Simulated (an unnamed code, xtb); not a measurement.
## Isomers of C3B in order of energy

4 gas-phase structures of C3B, found in a search over its isomers (lower ones may exist). Each was relaxed with GFN2-xTB:

A. a doublet given by its coordinates
B. `[C]=C1B=[C]1`, a doublet
C. `[C]#C[B-]#[C+]`, a doublet
D. a doublet given by its coordinates

A (Å):

```xyz
4

C     0.8173   -0.3226   -0.5563
C    -0.1706    0.6707   -0.6638
C    -0.1630   -0.4335    0.4450
B    -1.2523    0.6057    0.3821
```

Close contacts (Å): C1–C2 1.41, C1–C3 1.41, C2–C3 1.56, C2–B4 1.51, C3–B4 1.51.

D (Å):

```xyz
4

C    -2.5081    0.8706    0.1254
C    -1.3832    1.0634   -0.4125
C    -0.3141    0.9697   -1.1863
B     0.9483    1.2746   -1.5576
```

Close contacts (Å): C1–C2 1.26, C2–C3 1.32, C3–B4 1.35.

Estimate their order in r2SCAN-D4/def2-SVP energy at these geometries, lowest first.

Calculated order at r2SCAN-D4/def2-SVP: A (0.0), D (15.2), B (37.3), C (49.5) kcal/mol.

Energies above the lowest of each column, in kcal/mol; the last columns are at PBE0-D3(BJ)/def2-SVP geometries and were run for some of them only (a dash: not run or not comparable):

| structure | GFN2-xTB | HF/STO-3G | r2SCAN-D4/def2-SVP | PBE0-D3(BJ)/def2-SVP | CCSD(T)/def2-SVP |
| --- | --- | --- | --- | --- | --- |
| A | 11.6 | 28.7 | 0.0 | 0.0 | 0.0 |
| D | 0.0 | 0.0 | 15.2 | 16.2 | 43.8 |
| B | 24.5 | 31.0 | 37.3 | – | – |
| C | 31.4 | 13.9 | 49.5 | – | – |

CCSD(T)/def2-SVP puts A lowest of those it was run on; GFN2-xTB picks D, HF/STO-3G picks D. Some further structures that were screened fall inside this span and aren't listed. Frequencies (PBE0-D3(BJ)/def2-SVP) were run for A, D alone. Open shells are spin-unrestricted, some with notable spin contamination. Large T1 diagnostics make some coupled-cluster values less sure.

Over these structures GFN2-xTB departs from r2SCAN-D4/def2-SVP by 10.1 kcal/mol on average once a common shift is removed. The r2SCAN-D4/def2-SVP energy: about 3.3 s on a shared host (unnamed code).

Hardware for the timed runs behind this: one thread of Intel Xeon Platinum 8259CL (Skylake/Cascade Lake). The machines were shared, and the unnamed code was a development build.
